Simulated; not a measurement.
Reactions of H₅InO₂SSi, SMILES `[OH][In]([SH])[O][SiH3]`.

Computed with an electronic-structure code on PBE0-D4/def2-TZVP structures; ΔE is electronic, products minus reactants. CCSD(T)/CBS adds triple-zeta CCSD(T) − MP2 to the extrapolated MP2 energy (def2 sets, frozen cores). This one scheme is used for every species. DFT in def2-TZVPP. Elements past krypton have def2 core potentials. For Br, Ga, In, Se, Sn outer-core shells are correlated without core-valence functions, which leaves a few kJ/mol of doubt a bond. Scalar relativity is left out up to krypton. One conformer a species, not always the lowest.

```json
{"reaction": "`[OH][In]([SH])[O][SiH3]` + H₂S → `[OH][In]([SH])[SH]` + `O[SiH3]`", "CCSD(T)/CBS(def2) (eV)": "-0.42"}
{"reaction": "`[OH][In]([SH])[O][SiH3]` + `CC(C)C` → `C[CH](C)[In]([OH])[SH]` + `CO[SiH3]`", "CCSD(T)/CBS(def2) (eV)": "?"}
{"reaction": "`[OH][In]([SH])[O][SiH3]` + `C[Si](O)(O)Br` → `C[Si](O)(Br)O[SiH3]` + `[OH][In]([OH])[SH]`", "CCSD(T)/CBS(def2) (eV)": "0.00"}
{"reaction": "`[OH][In]([SH])[O][SiH3]` + `O=CO` → `[OH][In]([OH])[SH]` + `O=CO[SiH3]`", "CCSD(T)/CBS(def2) (eV)": "0.28"}
{"reaction": "`[OH][In]([SH])[O][SiH3]` + `O=C(O)[SeH]` → `O=C([SeH])O[SiH3]` + `[OH][In]([OH])[SH]`", "CCSD(T)/CBS(def2) (eV)": "?"}
{"reaction": "`[OH][In]([SH])[O][SiH3]` + `[CH3][GaH2]` → `[SiH3][CH2][GaH2]` + `[OH][In]([OH])[SH]`", "CCSD(T)/CBS(def2) (eV)": "?"}
{"reaction": "`[OH][In]([SH])[O][SiH3]` + `N[SiH2]S` → `[SiH3]N[SiH2]S` + `[OH][In]([OH])[SH]`", "CCSD(T)/CBS(def2) (eV)": "0.49"}
{"reaction": "`[OH][In]([SH])[O][SiH3]` + `N=[CH][SnH3]` → `[SiH3]/N=[CH]\\[SnH3]` + `[OH][In]([OH])[SH]`", "CCSD(T)/CBS(def2) (eV)": "0.75"}
{"reaction": "`[OH][In]([SH])[O][SiH3]` + HBr → `[OH][In]([SH])[Br]` + `O[SiH3]`", "CCSD(T)/CBS(def2) (eV)": "-0.90"}
{"reaction": "`[OH][In]([SH])[O][SiH3]` + `N[SiH](O)F` → `O[SiH](F)N[SiH3]` + `[OH][In]([OH])[SH]`", "CCSD(T)/CBS(def2) (eV)": "0.56"}
```

**Question.** Fill in the missing values. (Estimate.)

**Answer.** The program gave: `[OH][In]([SH])[O][SiH3]` + `CC(C)C` → `C[CH](C)[In]([OH])[SH]` + `CO[SiH3]`: +1.37 eV; `[OH][In]([SH])[O][SiH3]` + `O=C(O)[SeH]` → `O=C([SeH])O[SiH3]` + `[OH][In]([OH])[SH]`: +0.26 eV; `[OH][In]([SH])[O][SiH3]` + `[CH3][GaH2]` → `[SiH3][CH2][GaH2]` + `[OH][In]([OH])[SH]`: +0.99 eV.

Largest T1 diagnostic: 0.016, for `[OH][In]([OH])[SH]`.

Wall-clock times of runs on species here (2 to 15 atoms): PBE0-D4/def2-TZVPP single point (24 runs), 0.25 to 14 s each on 2 to 4 threads, plus one NVIDIA H100 GPU for 2 of the runs; PBE0-D4/def2-TZVP relaxation (24 runs), 0.6 s to 2.2 min each on 2 to 4 threads, plus one NVIDIA H100 GPU for 4 of the runs; CCSD(T)/def2-TZVPP single point (24 runs), 0.3 s to 5.8 min each on 2 to 4 threads, plus one NVIDIA H100 GPU for 5 of the runs; PBE0-D4/def2-TZVP vibrational analysis (17 runs), 2.9 s to 3.2 min each on 2 to 4 threads, plus one NVIDIA H100 GPU for one of the runs. They ran on various AMD EPYC, Arm Neoverse and Intel Xeon processors (where recorded). Some hosts and some GPUs were shared, so the times are rough. The program was a development build.
